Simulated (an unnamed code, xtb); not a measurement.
One start, two levels: GeF3Cl, start shape: square pyramidal with the centre at the apex.

```xyz
5

Ge     0.1256     0.4539     0.4847
F     -0.2070     1.1808    -1.1994
F     -1.7222     0.2289     0.3840
F     -0.0287    -1.3051     1.0824
Cl     1.8324    -0.5585    -0.7516
```
Charge 0, spin multiplicity 1.

With GFN2-xTB (xtb) the first stationary point (minimum) lies 55.7 kcal/mol below the start; the intended bonds are there, in a shape that is four-coordinate with largest angles of 116° and 116°; point group C3v.

**Question.** What does PBE0-D3(BJ)/def2-TZVP, restricted (unnamed code) give from the same start?

**Answer.** The same connectivity: the first stationary point (minimum) lies 123.5 kcal/mol below the start; the intended bonds are there, in a shape that is tetrahedral; point group C3v.
Bond lengths (Å): Ge1–F2 1.698, Ge1–F3 1.698, Ge1–F4 1.698, Ge1–Cl5 2.086; angles (°): F2–Ge1–F3 107.7, F2–Ge1–F4 107.7, F2–Ge1–Cl5 111.2, F3–Ge1–F4 107.7, F3–Ge1–Cl5 111.2, F4–Ge1–Cl5 111.2.  Bonds are judged by distance (1.2 times the sum of covalent radii, 1.32 for bridging hydrogen, 1.5 where pieces are held stiffly; atoms across a flat four-ring of two O, N, S or halogen bridges, and doubly bridged s-block atoms, are not joined).
